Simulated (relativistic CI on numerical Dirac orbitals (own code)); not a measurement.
Cn11+: computed level list

Method of calculation: Dirac-Coulomb-Breit CI, orbitals from a KLI potential per configuration, a model potential for QED, unscaled Slater integrals (own radial code, finite nucleus).

Configurations in the expansion (outside the closed core [Xe] 4f14 5d10): 5f¹⁴6s²6p⁶6d, 5f¹⁴6s²6p⁶7s, 5f¹⁴6s²6p⁶6f, 5f¹⁴6s²6p⁵6d², 5f¹⁴6s²6p⁶7p, 5f¹⁴6s²6p⁶6g, 5f¹⁴6s²6p⁶7d, 5f¹⁴6s²6p⁶5g, 5f¹⁴6s²6p⁶8s, 5f¹³6s²6p⁶6d², 5f¹⁴6s6p⁶6d², 5f¹⁴6s²6p⁶8p, 5f¹⁴6s²6p⁵6d7s. Double excitations out of closed p, d and f shells are left out; levels of such configurations are missing from the list, as are those of other unlisted configurations, and high levels can miss mixing partners.

The lowest level is 5f¹⁴6s²6p⁶6d ²D3/2, with 100 % of that term; Hund's rules for 5f¹⁴6s²6p⁶6d give ²D with J = 3/2, in agreement.

```tsv
No.	Configuration	Term	J	E (cm⁻¹)	%	Landé g	Lifetime (s)
1	5f¹⁴6s²6p⁶6d	²D	3/2	0	100	0.799	
2	5f¹⁴6s²6p⁶6d	²D	5/2	41923	100	1.200	1.26e-03
3	5f¹⁴6s²6p⁶7s	²S	1/2	182109	100	2.002	1.86e-05
4	5f¹⁴6s²6p⁶7p	²P°	1/2	298117	98	0.665	3.61e-11
5	6p⁵6d²(3F)	⁴D°	1/2	396016	88	0.099	1.38e-09
6	6p⁵6d²(3F)	⁴D°	3/2	396239	49	1.012	4.90e-09
7	6p⁵6d²(3F)	⁴F°	5/2	406195	38	1.042	1.57e-09
8	6p⁵6d²(3F)	⁴G°	7/2	413285	33	1.030	3.05e-09
9	5f¹⁴6s²6p⁶7p	²P°	3/2	421799	99	1.333	1.68e-11
10	6p⁵6d²(3F)	⁴D°	5/2	431189	43	1.281	3.75e-09
11	6p⁵6d²(3P)	⁴P°	3/2	431797	31	1.397	2.49e-09
12	6p⁵6d²(3P)	⁴D°	7/2	440786	42	1.277	6.28e-09
13	6p⁵6d²(3F)	⁴G°	9/2	442379	69	1.185	1.94e-03
14	6p⁵6d²(3P)	⁴P°	5/2	447362	38	1.196	5.38e-10
15	6p⁵6d²(1D)	²D°	3/2	447383	39	1.070	5.04e-10
16	6p⁵6d²(3F)	⁴G°	11/2	453186	50	1.182	5.59e-02
17	6p⁵6d²(3F)	²G°	7/2	455044	46	1.049	3.07e-10
18	5f¹⁴6s²6p⁶6f	²F°	5/2	455340	56	0.897	3.07e-10
19	6p⁵6d²(3P)	⁴P°	1/2	461481	31	1.595	3.67e-08
20	6p⁵6d²(1D)	²F°	7/2	467498	42	1.166	2.50e-09
21	5f¹⁴6s²6p⁶6f	²F°	7/2	469669	60	1.202	5.19e-11
22	6p⁵6d²(3P)	⁴D°	5/2	470271	41	1.228	9.77e-10
23	6p⁵6d²(3P)	²D°	3/2	473011	35	1.348	6.87e-09
24	6p⁵6d²(1G)	²G°	9/2	475239	54	1.155	3.06e-03
25	6p⁵6d²(1G)	²H°	11/2	487087	50	1.181	8.80e-04
26	6p⁵6d²(3P)	²D°	5/2	491143	54	1.216	1.57e-08
27	6p⁵6d²(1G)	²G°	9/2	500618	54	1.144	4.97e-04
28	6p⁵6d²(1D)	²P°	1/2	506136	59	1.195	8.27e-11
29	6p⁵6d²(1D)	²F°	7/2	506601	48	1.225	4.59e-11
30	6p⁵6d²(3P)	²D°	3/2	508661	46	0.865	5.91e-12
31	6p⁵6d²(3P)	²P°	1/2	530217	63	0.709	4.63e-12
32	6p⁵6d²(1G)	²F°	5/2	534150	56	0.857	3.06e-12
33	6p⁵6d²(1S)	²P°	3/2	536514	62	1.271	3.93e-10
34	6p⁵6d²(3F)	²F°	7/2	546412	35	1.112	5.56e-12
35	6p⁵6d²(3P)	²P°	3/2	562400	51	1.344	5.07e-12
36	6p⁵6d²(3F)	²D°	5/2	564830	55	1.180	4.03e-12
37	5f¹⁴6s²6p⁵6d7s	⁴P°	1/2	576476	90	2.443	6.46e-11
38	5f¹⁴6s²6p⁵6d7s	⁴P°	3/2	589226	64	1.532	4.45e-11
39	5f¹⁴6s²6p⁶7d	²D	3/2	591663	100	0.799	1.95e-11
40	5f¹⁴6s²6p⁵6d7s	⁴F°	7/2	599796	53	1.223	8.23e-09
41	5f¹⁴6s²6p⁵6d7s	⁴D°	5/2	599818	37	1.206	3.94e-11
42	5f¹⁴6s²6p⁵6d7s	²P°	1/2	604444	70	0.532	4.81e-12
43	5f¹⁴6s²6p⁶7d	²D	5/2	609323	100	1.200	3.65e-11
44	5f¹⁴6s²6p⁵6d7s	²D°	3/2	610792	51	0.863	8.56e-12
45	5f¹⁴6s²6p⁵6d7s	²F°	5/2	611779	53	1.051	6.13e-12
46	5f¹⁴6s²6p⁵6d7s	⁴F°	9/2	627290	98	1.333	1.86e-05
47	5f¹³6d²(1D)	²F°	7/2	632194	31	1.117	4.13e-09
48	5f¹³6d²(3F)	⁴D°	5/2	634527	32	1.199	7.04e-10
49	5f¹³6d²(3F)	⁴P°	3/2	635988	35	1.457	8.18e-09
50	5f¹³6d²(3F)	²I°	11/2	637434	40	0.993	1.81e-04
51	5f¹⁴6s²6p⁶5g	²G	9/2	638689	100	1.111	1.17e-10
52	5f¹³6d²(3F)	⁴H°	9/2	638817	27	1.024	1.36e-04
53	5f¹⁴6s²6p⁶5g	²G	7/2	639623	100	0.888	1.02e-10
54	5f¹⁴6s²6p⁵6d7s	²D°	5/2	641007	54	1.305	1.81e-11
55	5f¹⁴6s²6p⁶8s	²S	1/2	647651	100	2.002	2.27e-11
56	5f¹⁴6s²6p⁵6d7s	²F°	7/2	647744	79	1.166	1.23e-11
57	5f¹⁴6s²6p⁵6d7s	²D°	3/2	650052	46	1.058	1.03e-11
58	5f¹⁴6s²6p⁵6d7s	⁴D°	7/2	651804	61	1.320	1.61e-11
59	5f¹³6d²(3P)	⁴F°	7/2	664615	27	1.134	7.87e-09
60	5f¹⁴6s²6p⁵6d7s	²D°	5/2	665996	56	1.124	1.19e-11
61	5f¹³6d²(3P)	⁴F°	9/2	671532	68	1.266	6.44e-05
62	5f¹³6d²(3F)	⁴P°	1/2	672938	36	1.335	2.19e-10
63	5f¹³6d²(3F)	⁴I°	13/2	674855	65	1.114	1.36e-04
64	5f¹³6d²(3F)	⁴D°	7/2	674957	32	1.116	6.72e-08
65	5f¹³6d²(3F)	⁴S°	3/2	675565	25	1.243	3.13e-10
66	5f¹³6d²(3F)	⁴P°	5/2	675912	30	1.140	1.61e-10
67	5f¹³6d²(3F)	⁴H°	11/2	678098	52	1.132	1.13e-04
68	5f¹³6d²(1G)	²P°	1/2	681628	48	0.777	6.44e-11
69	5f¹³6d²(3F)	⁴I°	9/2	683007	34	0.995	1.24e-04
70	5f¹³6d²(1G)	²K°	15/2	683576	67	1.110	1.70e-04
```

Energies count from the lowest computed level; ° marks odd parity; lifetimes are radiative, by E1, M1, E2, M2, E3 decay to levels of this space only. Percentages are summed over parent terms; the parents shown are those of the largest component, closed shells are left out there.

The mean weight of the leading LS term, summed over parents, in these 70 levels is 57 %, and that of the leading jj configuration (from the same eigenvectors) 90 %, so jj coupling describes them better and the LS labels are nominal.

At this charge transitions that keep the count of f electrons are usually good to a few per cent. Terms inside the open d or f shell come out 10 to 20 % too wide with unscaled integrals. Levels and lines within the n = 5 or 6 shells can be off by up to 10 % or somewhat more, and those that change n by about 2 %, since core polarisation is missing. Levels that differ in their count of f electrons can be misplaced by several ten thousand cm⁻¹, since the correlation energy of f electrons is missing or only estimated; rates across such gaps can be off by orders of magnitude.

LS names give the leading component of a level, which can be under half, so a name can repeat, a term be missing and a line seem to break the LS rules.

Run time: the calculation behind this took 2.6 s on one thread of Arm Neoverse N1. The host was shared, so the time is rough.
